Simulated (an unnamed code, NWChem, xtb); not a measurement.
**Redistribution: BH(CH3)(NH2) + B(CH3)2(SiH3) → BH(CH3)(SiH3) + B(CH3)2(NH2)**

Species: BH(CH3)(NH2), singlet; B(CH3)2(SiH3), singlet; BH(CH3)(SiH3), singlet; B(CH3)2(NH2), singlet. The partners trade NH2 for SiH3; both sit on B, so the bond types are kept.

Shapes, held fixed at every level: PBE0-D4/def2-TZVP. Programs: unnamed code, NWChem 7.3.0, xtb 6.7.1. The zero-point and thermal change to 298 K, harmonic and unscaled (PBE0-D4/def2-TZVP), is -0.5 kJ/mol.

```tsv
level	kind	ΔH(298 K) (kJ/mol)	less CCSD(T)/CBS estimate
GFN0-xTB	semi-empirical	-6.9	-14.1
PBE-D4/def2-TZVPP	GGA	+10.8	+3.6
B3LYP/6-31G* (Cartesian functions)	global hybrid	+8.1	+0.9
BHLYP-D4/def2-TZVPP	global hybrid	+7.5	+0.3
PBE0-D4/def2-TZVPP	global hybrid	+9.2	+2.0
wB97M-V/def2-TZVPP	range-separated hybrid	+8.2	+1.0
wB97X-V/def2-TZVPP	range-separated hybrid	+7.5	+0.3
MP2/def2-SVP	perturbation theory	+9.1	+1.9
CCSD(T)/CBS estimate	coupled cluster or CI	+7.2	0.0
```

The highest level, CCSD(T)/CBS estimate, gives ΔH(298 K) = +7.2 kJ/mol; the levels span -6.9 to +10.8. They disagree on the sign: 8 of 9 are positive. The column of differences is taken from that level and isn't an error. No measured value is set beside it here. The CBS estimate extrapolates MP2 from def2-TZVPP and def2-QZVPP and adds CCSD(T) − MP2 in the triple-zeta set, cores frozen.
